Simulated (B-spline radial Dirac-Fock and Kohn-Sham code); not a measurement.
## Core-hole lifetimes of Cf⁴⁺

System: Cf⁴⁺, [Rn] 5f8.

The computed values come from a radial B-spline solver: independent-particle radiative and Coulomb Auger rates from relativistic LDA hole-state orbitals, with Dirac-Fock energies.

Partial widths are in eV. Coster-Kronig decay leaves a hole in the same principal shell; its rates are the weakest part of the model, often 1.5 to 2.5 times too large and more for N holes. Holes without an open Auger channel, or with an unreliable SCF state, are not listed.

| hole | radiative | Auger | Coster-Kronig | total | fluorescence yield | lifetime (fs) |
| --- | --- | --- | --- | --- | --- | --- |
| K | 117 | 2.31 | 0 | 119 | 0.981 | 0.00552 |
| L1 | 3.41 | 2.34 | 11.4 | 17.2 | 0.199 | 0.0383 |
| L2 | 5.81 | 3.15 | 2.49 | 11.5 | 0.507 | 0.0575 |
| L3 | 4.81 | 4.93 | 0 | 9.74 | 0.494 | 0.0676 |
| M1 | 0.172 | 1.81 | 17.9 | 19.9 | 0.00866 | 0.0330 |
| M2 | 0.182 | 1.90 | 13.6 | 15.7 | 0.0116 | 0.0419 |
| M3 | 0.206 | 2.80 | 8.65 | 11.7 | 0.0176 | 0.0565 |
| M4 | 0.277 | 3.86 | 0.396 | 4.53 | 0.0612 | 0.145 |
| M5 | 0.254 | 4.16 | 0 | 4.41 | 0.0576 | 0.149 |
| N1 | 0.0114 | 0.559 | 11.5 | 12.0 | 0.000946 | 0.0546 |
| N2 | 0.0136 | 0.603 | 11.0 | 11.6 | 0.00118 | 0.0569 |
| N3 | 0.00936 | 0.695 | 8.43 | 9.13 | 0.00103 | 0.0721 |
| N4 | 0.00635 | 0.823 | 5.16 | 5.99 | ? | ? |
| N5 | 0.00488 | 0.942 | 4.75 | 5.69 | 0.000858 | 0.116 |
| N6 | 0.000222 | 0.568 | 0 | 0.568 | 0.000391 | 1.16 |
| N7 | 0.000198 | 0.678 | 0 | 0.679 | 0.000292 | 0.970 |

Q: What are the fluorescence yield and the lifetime of the N4 hole?

A: The yield is the radiative width over the total, 0.00106, and the lifetime is ħ/Γ = 0.110 fs.
